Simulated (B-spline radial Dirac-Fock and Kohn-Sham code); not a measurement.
**Auger decay of the 4d3/2 hole in Es⁷⁺**

System: einsteinium as Es⁷⁺ in the configuration [Rn] 5f6.

Method: a relativistic independent-particle model: LDA orbitals of the hole state, radiative multipoles to third order, Auger rates from the Coulomb interaction with a continuum orbital, Dirac-Fock energies. Computed with a radial atomic solver. Kinetic energies are configuration averages from the vacuum level; the two-hole energies are estimated from single-hole states.

```
transition  kinetic energy (eV)  width (meV)  share (%)
   N4-N6O3                51.45          891       16.8
   N4-N7O3                68.46         58.4        1.1
   N4-N6O4                177.5          901       17.0
   N4-N6O5                191.7          945       17.8
   N4-N7O4                194.1          948       17.9
   N4-N6P1                282.5          198        3.7
   N4-O1O4                307.3         83.6        1.6
   N4-N6P2                313.7          163        3.1
   N4-N6O6                329.7         47.7        0.9
   N4-N6P3                335.2          172        3.2
   N4-O2O4                391.9         62.4        1.2
   N4-O3O4                480.9          128        2.4
   N4-O4O4                605.7         86.3        1.6
   N4-O4O5                619.5          168        3.2
   N4-O4O6                756.8         47.1        0.9
   N4-O4O7                758.3         65.9        1.2
```

Coster-Kronig rates are the weakest part of this model and often come out 1.5 to 2.5 times too large. The listed channels hold 94 % of the non-radiative rate. Summed by principal shells, of 5.30 eV in all: NNO 73.4 %, NOO 14.5 %, NNP 10.7 %, NOP 1.4 %.
